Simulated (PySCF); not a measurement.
Mayer bond orders and bond lengths

C9H7NS.
Numbering: `[SH:1][c:2]1[cH:3][cH:4][c:5]2[cH:6][n:7][cH:8][cH:9][c:10]2[cH:11]1` (hydrogens: H12 on S1; H13 on C3; H14 on C4; H15 on C6; H16 on C8; H17 on C9; H18 on C11)

Bond orders from the PBE0/pcSseg-1 density (PySCF). One conformer (not necessarily the lowest) at the GFN2-xTB geometry, without solvent, vibrations or thermal averaging.

(1) Where do the orders between heavy atoms depart from those drawn in the SMILES?

(2) Set the Mayer orders of the bonds between heavy atoms beside their lengths.

Answers

(1) The largest departure is 0.260, at C10–C5 (drawn aromatic, 1.240), counting aromatic bonds as 1.5. The bonds drawn aromatic range from 1.24 to 1.59.

(2) 
```json
{"bond": "S1–C2", "drawn as": "single", "length (Å)": "1.765", "Mayer order": "1.116"}
{"bond": "C2–C3", "drawn as": "aromatic", "length (Å)": "1.411", "Mayer order": "1.256"}
{"bond": "C3–C4", "drawn as": "aromatic", "length (Å)": "1.363", "Mayer order": "1.582"}
{"bond": "C4–C5", "drawn as": "aromatic", "length (Å)": "1.411", "Mayer order": "1.257"}
{"bond": "C5–C6", "drawn as": "aromatic", "length (Å)": "1.411", "Mayer order": "1.254"}
{"bond": "C6–N7", "drawn as": "aromatic", "length (Å)": "1.304", "Mayer order": "1.590"}
{"bond": "N7–C8", "drawn as": "aromatic", "length (Å)": "1.342", "Mayer order": "1.349"}
{"bond": "C8–C9", "drawn as": "aromatic", "length (Å)": "1.369", "Mayer order": "1.528"}
{"bond": "C9–C10", "drawn as": "aromatic", "length (Å)": "1.411", "Mayer order": "1.248"}
{"bond": "C10–C11", "drawn as": "aromatic", "length (Å)": "1.408", "Mayer order": "1.285"}
{"bond": "C11–C2", "drawn as": "aromatic", "length (Å)": "1.371", "Mayer order": "1.438"}
{"bond": "C10–C5", "drawn as": "aromatic", "length (Å)": "1.420", "Mayer order": "1.240"}
```

By pair of heavy elements: C–C: lowest C10–C5 (1.240, 1.420 Å), highest C3–C4 (1.582, 1.363 Å). C–N: lowest N7–C8 (1.349, 1.342 Å), highest C6–N7 (1.590, 1.304 Å).

Q: And the bonds to hydrogen?

A: H–S: 0.93 (1 bond); C–H: 0.96 to 0.98 (6 bonds).

Q: Sum the orders of all bonds at each heavy atom with more than one neighbour and set the sums beside the valence in the SMILES.

A: S1 2.043 (drawn 2), C2 3.810 (drawn 4), C3 3.794 (drawn 4), C4 3.810 (drawn 4), C5 3.751 (drawn 4), C6 3.823 (drawn 4), N7 2.939 (drawn 3), C8 3.845 (drawn 4), C9 3.741 (drawn 4), C10 3.773 (drawn 4), C11 3.685 (drawn 4). Orders between atoms that aren't bonded are not in these sums.

For a closed shell the Mayer order of atoms A and B is Σ (PS)μν (PS)νμ over the basis functions μ on A and ν on B, with P the density and S the overlap matrix.

The run behind these numbers computed NMR shieldings as well. The run took 59 s wall on an Arm Neoverse V1 with one thread, on a shared host.

Conformer computed: `[SH:1][c:2]1[cH:3][cH:4][c:5]2[cH:6][n:7][cH:8][cH:9][c:10]2[cH:11]1`: H–S1–C2–C3 180°.
